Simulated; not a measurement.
Reactions of AlH9Si3 (`[AlH2][SiH2][SiH2][SiH3]`).

Calculated with an electronic-structure code (gas phase, PBE0-D4/def2-TZVP geometries, no zero-point term in ΔE). CCSD(T)/CBS adds triple-zeta CCSD(T) − MP2 to the extrapolated MP2 energy (def2 sets, frozen cores). This one scheme is used for every species. Functionals use def2-TZVPP. B3LYP here is the variant with VWN-RPA as its local correlation; programs differ in this. For Ge outer-core shells are correlated without core-valence functions, which leaves a few kJ/mol of doubt a bond. Scalar relativity is left out up to krypton. One conformer a species, not always the lowest. Close contacts that the SMILES don't draw, and that count in the energies: H···Al 2.01 Å in `[AlH2][SiH2][SiH2][SiH3]`; O···B 1.68 Å in `BCO`; Al···F 1.96 Å in `[F][AlH][SiH2][SiH2][AlH2]`.

```tsv
reaction	CCSD(T)/CBS(def2) (kcal/mol)
`[AlH2][SiH2][SiH2][SiH3]` + HCl → `[AlH2][SiH2]Cl` + `[SiH3][SiH3]`	?
`[AlH2][SiH2][SiH2][SiH3]` + H₂ → `[SiH3][SiH2][SiH3]` + `[AlH3]`	1.9
`[AlH2][SiH2][SiH2][SiH3]` + `BCO` → `BCO[SiH2][AlH2]` + `[SiH3][SiH3]`	?
`[AlH2][SiH2][SiH2][SiH3]` + `N=C(O)F` → `O/C(F)=N/[SiH3]` + `[AlH2][SiH2][SiH3]`	-7.2
`[AlH2][SiH2][SiH2][SiH3]` + `[F][AlH2]` → `[F][AlH][SiH2][SiH2][AlH2]` + SiH₄	-12.9
`[AlH2][SiH2][SiH2][SiH3]` + `CBOCN` → `CB[SiH2][SiH2][AlH2]` + `NCO[SiH3]`	?
`[AlH2][SiH2][SiH2][SiH3]` + `BC` → `CB[SiH2][SiH2][AlH2]` + SiH₄	5.6
`[AlH2][SiH2][SiH2][SiH3]` + H₂ → `[AlH2][SiH2][SiH3]` + SiH₄	-0.3
`[AlH2][SiH2][SiH2][SiH3]` + `[OH][AlH2]` → `[AlH2][O][SiH2][AlH2]` + `[SiH3][SiH3]`	-15.2
`[AlH2][SiH2][SiH2][SiH3]` + `[GeH3][SiH2][GeH3]` → `[SiH3][SiH2][SiH2][SiH2][GeH3]` + `[AlH2][GeH3]`	0.4
```

Fill in the missing values. (Best estimate.)

The program gave: `[AlH2][SiH2][SiH2][SiH3]` + HCl → `[AlH2][SiH2]Cl` + `[SiH3][SiH3]`: -14.2 kcal/mol; `[AlH2][SiH2][SiH2][SiH3]` + `BCO` → `BCO[SiH2][AlH2]` + `[SiH3][SiH3]`: -9.7 kcal/mol; `[AlH2][SiH2][SiH2][SiH3]` + `CBOCN` → `CB[SiH2][SiH2][AlH2]` + `NCO[SiH3]`: +19.1 kcal/mol.

Largest T1 diagnostic: 0.014, for `[AlH2][SiH2][SiH2][SiH3]`.

Wall times of runs on species here (2 to 17 atoms): PBE0-D4/def2-TZVPP single point (24 runs), 0.05 to 6 s each on 2 to 4 threads, plus one NVIDIA H100 GPU for one of the runs; PBE0-D4/def2-TZVP vibrational analysis (21 runs), 0.15 s to 5.3 min each on 2 to 4 threads. They ran on various AMD EPYC, Arm Neoverse and Intel Xeon processors (where recorded). Some hosts and some GPUs were shared, and the program was a development build.
